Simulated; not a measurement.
Results of a calculation; reference values are marked as such.
Q: The mean radii <r> (bohr) of the occupied orbitals of an atom or ion are listed with their occupations. Level of theory: Dirac Kohn-Sham, PBE, spin-unpolarised, spherical densities, point nucleus (a radial shooting solver on a logarithmic mesh with Libxc functionals).

| orbital | occ. | <r> |
|---|---|---|
| 1s1/2 | 2 | 0.01237 |
| 2s1/2 | 2 | 0.05106 |
| 2p1/2 | 2 | 0.04099 |
| 2p3/2 | 4 | 0.05209 |
| 3s1/2 | 2 | 0.1334 |
| 3p1/2 | 2 | 0.1249 |
| 3p3/2 | 4 | 0.1448 |
| 3d3/2 | 4 | 0.1244 |
| 3d5/2 | 6 | 0.1301 |
| 4s1/2 | 2 | 0.2884 |
| 4p1/2 | 2 | 0.2858 |
| 4p3/2 | 4 | 0.3240 |
| 4d3/2 | 4 | 0.3182 |
| 4d5/2 | 6 | 0.3293 |
| 4f5/2 | 6 | 0.3132 |
| 4f7/2 | 8 | 0.3185 |
| 5s1/2 | 2 | 0.5894 |
| 5p1/2 | 2 | 0.6088 |
| 5p3/2 | 4 | 0.6893 |
| 5d3/2 | 4 | 0.7571 |
| 5d5/2 | 6 | 0.7847 |
| 6s1/2 | 2 | 1.290 |
| 6p1/2 | 2 | 1.429 |
| 6p3/2 | 4 | 1.668 |
| 5f5/2 | 6 | 1.114 |
| 5f7/2 | 3 | 1.147 |

Name the element and its charge. Open shells, if any, fill j = l - 1/2 first.

A: Z = 98, californium, charge +3: Cf3+ in [Rn] 5f9. The 1s radius gives Z: for a bare nucleus <r> = (2 gamma + 1)/(2Z) with gamma = sqrt(1 - (Z/c)^2), 0.01223 bohr for Z = 98, and screening makes it slightly larger (0.01237 here). The occupations add up to 95, and the charge is Z minus that.

The run behind this needed 0.27 s of wall time on one thread (processor not recorded).
